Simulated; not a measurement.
Initial-state core-level shifts of the radon ion Rn+ when its valence configuration changes from [Hg] 6p5. Calculated with a radial shooting solver on a logarithmic mesh with Libxc functionals: scalar-relativistic Kohn-Sham, SCAN, spin-polarised, spherical densities, finite nucleus; open shells are filled with parallel spins first (spin-orbit coupling, left out, can overturn this in heavy ions); meta-GGA in the generalised Kohn-Sham scheme; Fermi nuclear charge, rms radius 5.6915 fm. Shifts are changes of the shell-averaged eigenvalues in eV (positive: less bound); the change of the density at the nucleus, which sets a Mossbauer isomer shift, is in e/bohr^3, on a base of 4.092e+06.

| valence | 2p | 4p | 4d | 5p | density at nucleus |
|---|---|---|---|---|---|
| [Xe] 4f13.5 5d10 6s2 6p5.5 | -12.831 | -11.491 | -11.179 | -4.938 | +218.5 |
| [Xe] 4f14 5d9 6s2 6p6 | -7.619 | -7.145 | -7.140 | -5.680 | +141.4 |
| [Xe] 4f14 5d10 6s1 6p6 | -1.759 | -1.792 | -1.785 | -1.787 | -551.4 |
| [Xe] 4f14 5d9.5 6s1.5 6p6 | -4.681 | -4.467 | -4.461 | -3.769 | -213.0 |
| [Xe] 4f13 5d10 6s2 6p6 | -25.854 | -23.078 | -22.451 | -9.889 | +443.2 |
| [Xe] 4f14 5d9.5 6s2 6p5.5 | -3.803 | -3.573 | -3.571 | -2.858 | +68.8 |
| [Xe] 4f14 5d10 6s1.5 6p5.5 | -0.885 | -0.898 | -0.895 | -0.895 | -271.1 |
| [Xe] 4f13.5 5d9.5 6s2 6p6 | -16.688 | -15.096 | -14.782 | -7.799 | +291.6 |
| [Xe] 4f13.5 5d10 6s1.5 6p6 | -13.710 | -12.383 | -12.067 | -5.826 | -62.1 |

Cost: 10 timed runs behind this needed 0.33 to 0.49 s of wall time each (median 0.39 s), on one thread (processor not recorded).
